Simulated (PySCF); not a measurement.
## Rn²⁺: ionisation energy

Rn²⁺ [Xe] 4f14 5d10 6s2 6p4 (3P) → Rn³⁺ [Xe] 4f14 5d10 6s2 6p3 (4S), as a difference of total energies. All numbers are calculated (PySCF 2.14, scalar relativity through the core potential, in aug-cc-pwCVTZ-PP with ECP60MDF (8s7p6d4f1g, 96 functions)). Correlated levels: valence: 5s2 5p6 5d10 frozen; valence and next inner shell: nothing frozen outside the core potential. The calculations carry no spin-orbit coupling.

Task: Order these methods by the ionisation energy they give, lowest first.
A. BHandHLYP
B. UHF
C. PBE
D. LDA

Result: B (27.538 eV), C (28.686 eV), A (28.716 eV), D (29.051 eV).

Spin-orbit coupling is strong in these open shells (close to jj coupling). The scalar numbers leave it out and a first-order estimate fails, so it can dominate the gap to the real levels.

Errors of the correlated levels include the incompleteness of this basis and the frozen core.

For comparison: 29.4 ± 1 eV (semi-empirical (NIST evaluation); NIST Atomic Spectra Database, ionization energies).
